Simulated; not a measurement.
Question: The mean radii <r> (bohr) of the occupied orbitals of an atom or ion are listed with their occupations. All-electron calculation, scalar-relativistic Kohn-Sham, BLYP, spin-polarised, spherical densities, finite nucleus; Fermi nuclear charge, rms radius of each element as measured or else 0.836 A^(1/3) + 0.57 fm. Program: a radial shooting solver on a logarithmic mesh with Libxc functionals.

orbital  occ.      <r>
1s          2  0.01260
2s          2  0.05284
2p          6  0.04999
3s          2   0.1356
3p          6   0.1406
3d         10   0.1280
4s          2   0.2773
4p          6   0.2944
4d         10   0.2946

Name the element and its charge. Open shells, if any, are filled with parallel spins first.

Answer: Z = 97, berkelium, charge +51: Bk51+ in [Kr] 4d10. The 1s radius gives Z: for a bare nucleus <r> = (2 gamma + 1)/(2Z) with gamma = sqrt(1 - (Z/c)^2), 0.01244 bohr for Z = 97, and screening makes it slightly larger (0.01260 here). The occupations add up to 46, and the charge is Z minus that.

Cost: the calculation behind this took 0.21 s on one thread (processor not recorded).
